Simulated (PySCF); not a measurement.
**Energy of Rn (radon, neutral) between two integer charges**

The 6p beta orbital of [Rn] is emptied in steps (occupation f), with all orbitals relaxed, ending at [Xe] 4f14 5d10 6s2 6p5. Computed with PySCF 2.14 in aug-cc-pVDZ-PP with ECP60MDF (5s4p3d, 32 functions), with scalar relativity through the core potential. The exact energy is a straight line in f; departures are measured from the line between the end points of the same method.

```json
{"f": "1", "UHF (eV)": "0.000", "LDA (eV)": "0.000", "PBE (eV)": "0.000", "PBE0 (eV)": "0.000", "r2SCAN (eV)": "0.000", "LC-wPBE (eV)": "0.000", "BHandHLYP (eV)": "0.000", "wB97X (eV)": "0.000", "CAM-B3LYP (eV)": "0.000", "BLYP (eV)": "0.000"}
{"f": "0.75", "UHF (eV)": "0.138", "LDA (eV)": "-0.771", "PBE (eV)": "-0.745", "PBE0 (eV)": "-0.528", "r2SCAN (eV)": "-0.686", "LC-wPBE (eV)": "-0.029", "BHandHLYP (eV)": "-0.327", "wB97X (eV)": "-0.111", "CAM-B3LYP (eV)": "-0.299", "BLYP (eV)": "-0.759"}
{"f": "0.5", "UHF (eV)": "0.178", "LDA (eV)": "-1.033", "PBE (eV)": "-0.996", "PBE0 (eV)": "-0.705", "r2SCAN (eV)": "-0.907", "LC-wPBE (eV)": "-0.038", "BHandHLYP (eV)": "-0.441", "wB97X (eV)": "-0.161", "CAM-B3LYP (eV)": "-0.403", "BLYP (eV)": "-1.018"}
{"f": "0.25", "UHF (eV)": "0.130", "LDA (eV)": "-0.777", "PBE (eV)": "-0.749", "PBE0 (eV)": "-0.528", "r2SCAN (eV)": "-0.677", "LC-wPBE (eV)": "-0.027", "BHandHLYP (eV)": "-0.334", "wB97X (eV)": "-0.134", "CAM-B3LYP (eV)": "-0.305", "BLYP (eV)": "-0.767"}
{"f": "0", "UHF (eV)": "0.000", "LDA (eV)": "0.000", "PBE (eV)": "0.000", "PBE0 (eV)": "0.000", "r2SCAN (eV)": "0.000", "LC-wPBE (eV)": "0.000", "BHandHLYP (eV)": "0.000", "wB97X (eV)": "0.000", "CAM-B3LYP (eV)": "0.000", "BLYP (eV)": "0.000"}
```

```
   method  E(f=0) − E(f=1) (eV)  −ε at f=1 (eV)  −ε at f=0.5 (eV)
      UHF                10.891          11.654            10.869
      LDA                12.011           7.926            11.993
      PBE                11.710           7.754            11.700
     PBE0                11.771           8.963            11.770
   r2SCAN                11.787           8.100            11.815
  LC-wPBE                11.743          11.591            11.747
BHandHLYP                11.719           9.990            11.701
    wB97X                11.729          11.182            11.669
CAM-B3LYP                11.816          10.236            11.800
     BLYP                11.603           7.579            11.582
```

Orbital energy along the path (eV):

```csv
f,UHF,LDA,PBE,PBE0,r2SCAN,LC-wPBE,BHandHLYP,wB97X,CAM-B3LYP,BLYP
1,-11.654,-7.926,-7.754,-8.963,-8.100,-11.591,-9.990,-11.182,-10.236,-7.579
0.75,-11.241,-9.939,-9.713,-10.360,-9.979,-11.667,-10.833,-11.399,-11.007,-9.560
0.5,-10.869,-11.993,-11.700,-11.770,-11.815,-11.747,-11.701,-11.669,-11.800,-11.582
0.25,-10.529,-14.074,-13.702,-13.181,-13.601,-11.821,-12.594,-12.027,-12.616,-13.635
0,-10.217,-16.168,-15.712,-14.590,-15.386,-11.877,-13.523,-12.517,-13.464,-15.711
```

Reference removal energy between the ground levels: 10.748 eV (measured; NIST Atomic Spectra Database, ionization energies). The calculation has no spin-orbit coupling. UHF lacks correlation.

Run times: 10 timed runs behind this took 0.1 to 4.9 s of wall time each (median 2.7 s), on one thread of Arm Neoverse V1. The hosts were shared with other jobs, which can slow a run.
